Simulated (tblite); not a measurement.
Calculated harmonic vibrations of the isolated species, GFN2-xTB (tblite), most abundant isotopes, no scaling. Against measured fundamentals such values can be off by several per cent, at times by over 20. Modes of hydrogen on silicon and sulfur can be 10 to 20 % off. One conformer each. Open shells enter through the occupations alone, without spin polarisation, and single modes of such species can be off by tens of per cent. Thermal functions are those of the rigid rotor and harmonic oscillator, without mixing of conformers.

Question: Order these by their heat capacity Cp at 298.15 K, highest first (J/(mol K)).
A. `C1(NC)[SiH2]C[SiH2]1`
B. `O=CC[C](C(=C)[SH]=O)[O-]` [radical]
C. `COC[P+]1(C)CCOCC1`
D. `C#C[SiH2]CC`
E. `[N+](/C=C/C=C/O)(C)(C)C`
F. `OCC1=C[N]N=C1` [radical]
G. `FC1=CC2=CC=CC=C2OC1=S`

Answer: C (203.1), E (179.1), G (161.1), B (156.8), A (153.0), D (120.4), F (103.6).

```
                  SMILES  atoms  mass (u)  symmetry number  modes under 300 cm⁻¹  ZPE (kJ/mol)  S translation (J/(mol K))  S rotation  S vibration  S spin      S     Cp
       COC[P+]1(C)CCOCC1     26    163.09                1                    12         575.2                      172.4       126.4        163.4     0.0  462.1  203.1
   C[N+](C)(C)/C=C/C=C/O     23    128.11                1                     8         524.7                      169.4       124.4        132.2     0.0  425.9  179.1
       Fc1cc2ccccc2oc1=S     17    180.00                1                     5         295.5                      173.6       129.2         98.6     0.0  401.5  161.1
C=C([SH]=O)[C]([O-])CC=O     15    146.00                1                     7         252.1                      171.0       123.7        125.2     5.8  425.6  156.8
      CNC1[SiH2]C[SiH2]1     17    117.04                1                     5         337.9                      168.3       117.8         97.0     0.0  383.1  153.0
             C#C[SiH2]CC     13     84.04                1                     5         261.3                      164.1       112.3         78.4     0.0  354.8  120.4
           OCC1=C[N]N=C1     12     97.04                1                     4         228.0                      165.9       112.9         59.4     5.8  344.0  103.6
```

Entropies and Cp are for 298.15 K and 1 bar.

Run times: 7 timed runs behind this (GFN2-xTB harmonic vibrations; inputs of 12 to 26 atoms) took 0.23 to 1.5 s of wall time each (median 0.69 s), on one thread of various Arm Neoverse and Intel Xeon processors. The hosts were shared with other jobs, which can slow a run.
